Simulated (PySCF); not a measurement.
CH2F2, charge +1, doublet, at a GFN2-xTB geometry (a state made from the parent by changing its charge; the spin is typed, not shown lowest), with bond 4-2 at 1.8 times its length. Base run: CASSCF(5,6)/6-31G* run with PySCF.

Here is a job for PySCF.
```python
from pyscf import gto, scf, mcscf
import numpy

mol = gto.M(
    atom='''
F    -1.073762   -0.296449    0.005329
C    -0.005703    0.446232    0.045644
F     1.080899   -0.261980   -0.062449
H     0.029721    1.596011    1.756508
H    -0.043990    1.263468   -0.755905
''',
    basis='6-31g*',
    charge=1,
    spin=1,
    verbose=3,
)

mf = scf.ROHF(mol)
mf.kernel()
mc = mcscf.CASSCF(mf, 6, 5)
mc.fix_spin_(ss=0.75)
mc.kernel()
occ = numpy.linalg.eigvalsh(mc.fcisolver.make_rdm1(mc.ci, mc.ncas, mc.nelecas))[::-1]
ss = mc.fcisolver.spin_square(mc.ci, mc.ncas, mc.nelecas)[0]
print('natural occupations', occ.round(4), ' <S^2>', round(ss, 4))
```

Each row names what was changed in the base input (with any setting that the change needs).

```csv
change,ΔE vs base (mEh),natural occupations,<S^2> of the state,core-seconds (rough),outcome
base,0.000,1.97 1.97 1.00 0.03 0.02 0.01,0.75,20,converged
fix_spin_ = off,0.000,1.97 1.97 1.00 0.03 0.02 0.01,0.75,20,converged
orbitals = fixed (CASCI); correction = SC-NEVPT2,(withheld),(withheld),0.75,1,converged
correction = SC-NEVPT2,-405.7,1.97 1.97 1.00 0.03 0.02 0.01,0.75,20,converged
solver = newton,-0.539,1.97 1.97 1.00 0.03 0.02 0.00,0.75,10,converged
"active space = 5 electrons, 7 orbitals",(withheld),(withheld),0.75,20,converged
"active space = 3 electrons, 5 orbitals",(withheld),(withheld),0.75,3,converged
"active space = 7 electrons, 9 orbitals",-,-,-,-,not converged
"active space = 9 electrons, 8 orbitals",-52.674,1.98 1.98 1.97 1.97 1.00 0.04 0.03 0.03,0.75,30,converged
"active space = 3 electrons, 3 orbitals",33.325,1.98 1.00 0.02,0.75,3,converged
conv_tol = 1e-5,0.005,1.98 1.97 1.00 0.03 0.02 0.01,0.75,20,converged
```

### Question
Some entries are withheld; supply them.

### Answer

- orbitals = fixed (CASCI); correction = SC-NEVPT2, ΔE vs base (mEh): -417.7
- orbitals = fixed (CASCI); correction = SC-NEVPT2, natural occupations: 2.00 1.99 1.00 0.00 0.00 0.00
- active space = 5 electrons, 7 orbitals, ΔE vs base (mEh): -4.073
- active space = 5 electrons, 7 orbitals, natural occupations: 1.97 1.97 1.00 0.03 0.02 0.01 0.00
- active space = 3 electrons, 5 orbitals, ΔE vs base (mEh): 23.726
- active space = 3 electrons, 5 orbitals, natural occupations: 1.97 1.00 0.02 0.01 0.00

Active orbitals are taken around the Fermi level unless the row says otherwise; CASSCF can end in different local minima, and two programs can end on different orbitals. State-averaged rows give the lowest state.

Open shells are given as the SCF converged; they aren't shown to be the lowest states, and a large step between rows can be another state.
